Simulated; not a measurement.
Reactions of `C[SiH](Cl)[NH][AlH2]`.

Program: an electronic-structure code. Geometries: PBE0-D4/def2-TZVP. ΔE: electronic, gas phase. CCSD(T)/CBS adds triple-zeta CCSD(T) − MP2 to the extrapolated MP2 energy (def2 sets, frozen cores). This one scheme is used for every species. Double bonds are as drawn, so ΔE can hold a change between cis and trans. For Se outer-core shells are correlated without core-valence functions, which leaves a few kJ/mol of doubt a bond. Scalar relativity is left out up to krypton. One conformer a species, not always the lowest.

(1) Order these by ΔE at CCSD(T)/CBS, lowest first. (An estimate is asked.)
A. `C[SiH](Cl)[NH][AlH2]` + `N=C[SeH]` → `[AlH2]/[N]=C\[SeH]` + `C[SiH](N)Cl`
B. `C[SiH](Cl)[NH][AlH2]` + `C1[SiH2]N[SiH2]1` → `[AlH2][SiH]1C[SiH2]N1` + `C[SiH](N)Cl`
C. `C[SiH](Cl)[NH][AlH2]` + `CN[SiH](N)F` → `CN(C)[SiH](N)F` + `[AlH2][NH][SiH2]Cl`
D. `C[SiH](Cl)[NH][AlH2]` + `B[SiH2][SiH3]` → `[AlH2][SiH2][SiH3]` + `BN[SiH](C)Cl`
E. `C[SiH](Cl)[NH][AlH2]` + `N[SiH2]N` → `CN[SiH2]N` + `[AlH2][NH][SiH2]Cl`
F. `C[SiH](Cl)[NH][AlH2]` + `C/N=C/[SeH]` → `C/N=C\[Se][AlH2]` + `C[SiH](N)Cl`
G. `C[SiH](Cl)[NH][AlH2]` + `B[S][AlH2]` → `BS[SiH](C)Cl` + `[AlH2][NH][AlH2]`
H. `C[SiH](Cl)[NH][AlH2]` + `NCCN` → `C[SiH](Cl)CN` + `NC[NH][AlH2]`

Largest T1 diagnostic: 0.014, for `B[SiH2][SiH3]`.

## Answers

(1) D (-53.8 kJ/mol), F (-17.4 kJ/mol), A (+9.7 kJ/mol), G (+20.7 kJ/mol), C (+79.0 kJ/mol), E (+93.7 kJ/mol), H (+108.2 kJ/mol), B (+119.0 kJ/mol).

Wall-clock times of runs on species here (6 to 15 atoms): PBE0-D4/def2-TZVP relaxation (22 runs), 11 to 91 s each on 2 to 4 threads, plus one NVIDIA H100 GPU for 2 of the runs; PBE0-D4/def2-TZVP vibrational analysis (15 runs), 45 s to 3.6 min each on 2 to 4 threads, plus one NVIDIA H100 GPU for one of the runs. They ran on various AMD EPYC, Arm Neoverse and Intel Xeon processors (where recorded). Some hosts and some GPUs were shared with other jobs. The program was a development build.
